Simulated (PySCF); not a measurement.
From one molecule to another.

First species: C5H9NO2.
SMILES with atom numbers: `[CH3:1][C@@H:2]1[CH2:3][O:4][C@H:5]1[C:6]([NH2:7])=[O:8]` (hydrogens: H9, H10, H11 on C1; H12 on C2; H13, H14 on C3; H15 on C5; H16, H17 on N7)

Second species: 3-methyl-1,2-butadiene, C5H8.
Structure used (GFN2-xTB), in Å, numbered top down from 1:
```
atom  x, y, z in Å
C1     2.3240    0.4274    0.4005
C2     1.0689    0.1934    0.1817
C3    -0.1917   -0.0367   -0.0354
C4    -1.0655    0.9360   -0.7791
C5    -0.8701   -1.2919    0.4412
H6     2.6613    0.9428    1.2873
H7     3.0926    0.1181   -0.2917
H8    -0.5004    1.8124   -1.0852
H9    -1.8930    1.2538   -0.1448
H10   -1.4838    0.4594   -1.6655
H11   -1.6916   -1.0393    1.1118
H12   -0.1719   -1.9370    0.9685
H13   -1.2831   -1.8380   -0.4071
```

Levels: PBE0/def2-SVPD for dipole moment, HOMO energy, LUMO energy, HOMO–LUMO gap, static isotropic polarisability and electronic spatial extent ⟨r²⟩ about the centre of nuclear charge; TDDFT PBE0/def2-SVPD for lowest singlet excitation; TDA PBE0/def2-SVPD for lowest triplet excitation (Tamm–Dancoff); GFN2-xTB for rotational constant A and rotational constant C. Geometries: GFN2-xTB. Each structure is a single optimised conformer of the isolated species, non-relativistic unless stated. Electronic properties by PySCF.

The conformers computed, where there is a choice (atom-mapped SMILES and torsion angles):
- `[CH3:1][C@@H:2]1[CH2:3][O:4][C@H:5]1[C:6]([NH2:7])=[O:8]`: O4–C5–C6–N7 -3°, H–N7–C6–C5 -5°, H–N7–C6–C5 -178°

```tsv
property	column X	column Y
dipole moment	0.60 D	2.96 D
HOMO energy	-6.91 eV	-7.15 eV
LUMO energy	0.58 eV	0.46 eV
HOMO–LUMO gap	7.49 eV	7.61 eV
lowest singlet excitation	5.65 eV	5.63 eV
lowest triplet excitation (Tamm–Dancoff)	4.57 eV	5.16 eV
static isotropic polarisability	65.1 au	72.5 au
electronic spatial extent ⟨r²⟩ about the centre of nuclear charge	505 bohr²	988 bohr²
rotational constant A	8.426 GHz	3.367 GHz
rotational constant C	2.676 GHz	1.239 GHz
```

(1) Which column belongs to which species?

(2) How does each property change from the first species to the second?

Answers

(1) Column X is the second species and column Y the first. The first has 17 atoms and 62 electrons, the second 13 and 38.

(2) dipole moment -2.36 D; HOMO energy +0.24 eV; LUMO energy +0.12 eV; HOMO–LUMO gap -0.12 eV; lowest singlet excitation +0.02 eV; lowest triplet excitation (Tamm–Dancoff) -0.59 eV; static isotropic polarisability -7.4 au; electronic spatial extent ⟨r²⟩ about the centre of nuclear charge -483 bohr²; rotational constant A +5.059 GHz; rotational constant C +1.437 GHz.

On the first: No computed singlet falls in the visible range (750 to 380 nm, 1.65 to 3.26 eV); S1 lies 2.37 eV above its blue end. The principal polarisabilities are 58.7, 76.7 and 82.0 au; their mean is the isotropic value.

On the second: The principal polarisabilities are 46.8, 55.2 and 93.2 au; their mean is the isotropic value. No computed singlet falls in the visible range (750 to 380 nm, 1.65 to 3.26 eV); S1 lies 2.39 eV above its blue end.

Cost: of two timed runs behind this (TDDFT PBE0/def2-SVPD; inputs of 13 to 17 atoms), the shorter took 20 s of wall time and the longer 51 s, on one thread of Arm Neoverse V1 (where recorded). Some hosts were shared with other jobs.
